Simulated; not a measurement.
The numbers below are computed, except where a source is named.
Sg, 106 electrons, occupied as [Rn] 5f14 6d4.5 7s1.5 (fractional occupations, a model configuration).

Level of theory: Dirac Kohn-Sham, PBE, spin-unpolarised, spherical densities, finite nucleus; open shells are shared between the two j in proportion to 2j + 1; Fermi nuclear charge, rms radius 5.97 fm (estimated from 0.836 A^(1/3) + 0.57 fm) (a radial shooting solver on a logarithmic mesh with Libxc functionals).

Energy parts (eV):
total: -1108742.08
kinetic: 1495454.71
electron-nucleus: -2990095.92
Hartree: 403011.20
exchange-correlation: -17112.07

Orbitals (lengths in bohr, moments of r in powers of bohr; r(max) is where P^2 peaks; r(90%) holds 90 % of the orbital's charge):
\begin{tabular}{lrrrrrr}
orbital & occ. & eigenvalue (eV) & <r^4> & r(90%) & r(max) & small-component weight \\ \hline
1s1/2 & 2 & -165115.6 & 8.828e-08 & 0.0205 & 0.006081 & 1.79e-01 \\
2s1/2 & 2 & -32670.72 & 0.00001101 & 0.0718 & 0.03845 & 4.35e-02 \\
2p1/2 & 2 & -31739.91 & 5.923e-06 & 0.0611 & 0.02596 & 4.40e-02 \\
2p3/2 & 4 & -23769.19 & 0.00001509 & 0.0775 & 0.03692 & 3.45e-02 \\
3s1/2 & 2 & -8607.578 & 0.0003930 & 0.175 & 0.1098 & 1.52e-02 \\
3p1/2 & 2 & -8162.150 & 0.0003217 & 0.167 & 0.1004 & 1.53e-02 \\
3p3/2 & 4 & -6259.524 & 0.0006321 & 0.197 & 0.1218 & 1.25e-02 \\
3d3/2 & 4 & -5561.266 & 0.0003853 & 0.175 & 0.09254 & 1.24e-02 \\
3d5/2 & 6 & -5214.413 & 0.0004606 & 0.183 & 0.09793 & 1.17e-02 \\
4s1/2 & 2 & -2373.024 & 0.007492 & 0.362 & 0.2432 & 5.83e-03 \\
4p1/2 & 2 & -2159.863 & 0.007322 & 0.361 & 0.2377 & 5.74e-03 \\
4p3/2 & 4 & -1630.108 & 0.01318 & 0.418 & 0.2774 & 4.66e-03 \\
4d3/2 & 4 & -1296.371 & 0.01279 & 0.417 & 0.2636 & 4.44e-03 \\
4d5/2 & 6 & -1206.069 & 0.01483 & 0.432 & 0.2741 & 4.20e-03 \\
4f5/2 & 6 & -766.7104 & 0.01285 & 0.418 & 0.2262 & 3.85e-03 \\
4f7/2 & 8 & -740.7992 & 0.01377 & 0.426 & 0.2307 & 3.76e-03 \\
5s1/2 & 2 & -574.2400 & 0.1150 & 0.714 & 0.4890 & 2.12e-03 \\
5p1/2 & 2 & -482.4248 & 0.1288 & 0.735 & 0.4958 & 2.01e-03 \\
5p3/2 & 4 & -338.0785 & 0.2343 & 0.854 & 0.5727 & 1.58e-03 \\
5d3/2 & 4 & -204.0738 & 0.3349 & 0.936 & 0.5984 & 1.35e-03 \\
5d5/2 & 6 & -183.0961 & 0.3954 & 0.976 & 0.6214 & 1.26e-03 \\
5f5/2 & 6 & -30.7322 & 1.396 & 1.32 & 0.6976 & 8.00e-04 \\
5f7/2 & 8 & -27.0352 & 1.596 & 1.36 & 0.7122 & 7.63e-04 \\
6s1/2 & 2 & -89.2425 & 2.464 & 1.54 & 1.001 & 5.54e-04 \\
6p1/2 & 2 & -59.5180 & 3.656 & 1.70 & 1.068 & 4.63e-04 \\
6p3/2 & 4 & -34.5486 & 8.470 & 2.10 & 1.278 & 3.07e-04 \\
6d3/2 & 1.8 & -4.2759 & 78.12 & 3.59 & 1.683 & 1.26e-04 \\
6d5/2 & 2.7 & -2.9400 & 130.3 & 4.05 & 1.811 & 1.02e-04 \\
7s1/2 & 1.5 & -6.7028 & 173.0 & 4.46 & 2.551 & 6.54e-05 \\
\end{tabular}

The highest occupied level is 6d5/2 at -2.940 eV. The density falls to 0.001 e/bohr^3 at r = 4.82 bohr. The electron density at the nucleus is 2.053e+07 e/bohr^3. Summed over all electrons, <r^2> = 86.39 bohr^2, which gives a Langevin (diamagnetic) susceptibility term of -68.4 x 10^-6 cm^3/mol.

Run time: the calculation behind this took 0.25 s of wall time on one thread (processor not recorded).
